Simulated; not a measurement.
All-electron atom: Tm22+ in [Kr] 4d10 4f0.5 5f0.5 (fractional occupations, a model configuration). Calculated with a radial shooting solver on a logarithmic mesh with Libxc functionals: scalar-relativistic Kohn-Sham, Wu-Cohen GGA, spin-polarised, spherical densities, point nucleus; open shells are filled with parallel spins first (spin-orbit coupling, left out, can overturn this in heavy ions).

Radial electron density D(r) = 4 pi r^2 rho(r):

```
   r/bohr * D(r) (the largest magnitude, 125, reaches the edge; | marks zero)
  0.00186 |     *
 0.002131 |       *
 0.002442 |         *
 0.002797 |          *
 0.003205 |             *
 0.003642 |               *
 0.004173 |                  *
 0.004781 |                     *
 0.005477 |                        *
 0.006225 |                           *
 0.007132 |                               *
 0.008171 |                                  *
 0.009362 |                                    *
  0.01073 |                                      *
  0.01219 |                                        *
  0.01397 |                                        *
    0.016 |                                       *
  0.01833 |                                      *
  0.02083 |                                     *
  0.02387 |                                    *
  0.02735 |                                   *
  0.03133 |                                     *
   0.0359 |                                        *
   0.0408 |                                            *
  0.04674 |                                                *
  0.05355 |                                                    *
  0.06135 |                                                      *
  0.06973 |                                                     *
  0.07989 |                                                 *
  0.09153 |                                             *
   0.1049 |                                          *
   0.1201 |                                          *
   0.1365 |                                            *
   0.1564 |                                                *
   0.1792 |                                                *
   0.2053 |                                           *
   0.2334 |                                  *
   0.2674 |                         *
   0.3063 |                   *
   0.3509 |                   *
   0.4021 |                     *
    0.457 |                      *
   0.5236 |                   *
   0.5998 |              *
   0.6872 |        *
    0.781 |    *
   0.8948 | *
    1.025 |*
    1.175 *
    1.346 *
    1.529 *
    1.752 *
    2.007 *
      2.3 *
    2.614 *
```

D(r) has 4 maxima, at r = 0.0137, 0.0618, 0.168, 0.450 bohr, and minima at 0.0263, 0.112, 0.332 bohr, inside which lie 1.92, 11.15, 29.06 electrons.

Time and hardware: the run behind this needed 0.27 s of wall time on one thread (processor not recorded).
